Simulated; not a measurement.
The numbers below are computed, except where a source is named.
Species: the dubnium ion Db6+. Configuration: [Hg] 5f14 6p5 (not the ground configuration). Level of theory: scalar-relativistic Kohn-Sham, LDA (Slater exchange, Perdew-Wang correlation), spin-polarised, spherical densities, finite nucleus; open shells are filled with parallel spins first (spin-orbit coupling, left out, can overturn this in heavy ions); Fermi nuclear charge, rms radius 5.96 fm (estimated from 0.836 A^(1/3) + 0.57 fm) (a radial shooting solver on a logarithmic mesh with Libxc functionals).

Normalised radial functions P(r) = r R(r), r in bohr:

r	6s down
0.001133	0.1198
0.001745	0.1446
0.002688	0.1643
0.00414	0.1680
0.006428	0.1370
0.009901	0.0524
0.01525	-0.0877
0.02349	-0.2232
0.03618	-0.2037
0.05574	0.0817
0.08585	0.3407
0.1322	-0.0135
0.2037	-0.4662
0.3138	0.2267
0.4872	0.5472
0.7504	-0.7234
1.156	-1.1031
1.78	-0.4027
2.743	-0.0391
4.224	-0.0006

6s down: eigenvalue -153.96 eV, 5 radial nodes at r = 0.0118, 0.0506, 0.131, 0.285, 0.601 bohr, <r> = 1.09 bohr, 90 % of the charge inside 1.54 bohr.

The run behind this needed 0.35 s of wall time on one thread (processor not recorded).
